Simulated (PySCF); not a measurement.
Structure with atom numbers: `[CH3:1][CH2:2][Si:3]([F:4])([O:5][CH3:6])[O:7][CH3:8]` (H(Xn): hydrogen on atom n).

[PySCF: structure optimised with GFN2-xTB; shielding tensors at PBE0/pcSseg-1 (GIAO); rapidly exchanging positions averaged; no relativistic terms; one conformer; no solvent model]

List the cross peaks expected in HSQC, COSY and HMBC spectra.

## Answers



HSQC (one-bond C–H):
```csv
δH,δC
3.92 (H(C6)/H(C8)),52.9 (C6/C8)
0.97 (H(C1)),8.7 (C1)
0.59 (H(C2)),6.5 (C2)
```

COSY cross peaks (H two or three bonds apart, from the bond graph; peaks can be absent where the dihedral angle is near 90°):
```csv
δH,δH
0.97 (H(C1)),0.59 (H(C2))
```

HMBC (two and three bonds, from the bond graph):
```csv
δH,δC
0.97 (H(C1)),6.5 (C2)
0.59 (H(C2)),8.7 (C1)
```

Referencing at the same level of theory: ¹H (σref 31.72) and ¹³C (σref 186.93) against TMS.

Shifts are as computed. Against solution values, carbons near 30 ppm lie about +3 ppm off and those near 130 ppm about +5 ppm. Of 1211 compounds with measured shifts, 218 miss one by over three times the rms of a fit or turn the order of signals round; such compounds aren't used in these exercises.

Cost: the PBE0/pcSseg-1 NMR shielding run behind this (19 atoms in its input) took 48 s on one thread of Arm Neoverse V1, with a peak memory of 0.88 GiB. The host was shared with other jobs, which can slow a run.
